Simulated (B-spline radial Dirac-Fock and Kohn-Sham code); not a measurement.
## X-ray lines that fill the M4 vacancy in Bk⁺

System: Bk⁺, configuration [Rn] 5f9 7s1.

Level of theory: independent-particle radiative and Coulomb Auger rates from relativistic LDA hole-state orbitals, with Dirac-Fock energies; a radial finite-basis atomic code.

```csv
line,multipole,energy (eV),rate (s⁻¹),share (%)
Mζ2 (M4-N2),E1,2786.9,1.54e+13,3.90
M4-N3,E1,3100.7,1.25e+12,0.317
Mβ (M4-N6),E1,3842.5,3.50e+14,88.7
M4-O2,E1,4027.2,3.72e+12,0.942
M4-O3,E1,4104.7,3.04e+11,0.0771
M4-P2,E1,4321.7,6.28e+11,0.159
M4-O6,E1,4352.1,2.32e+13,5.87
```

The listed lines hold 100.0 % of the radiative rate. The radiative width is 0.260 eV in the length form and 0.262 eV in the velocity form; the two differ because the transition energies are not eigenvalue differences of the potential that gave the orbitals.

Values without a named source are computed, but for edge energies of neutral atoms, which are taken from tables.
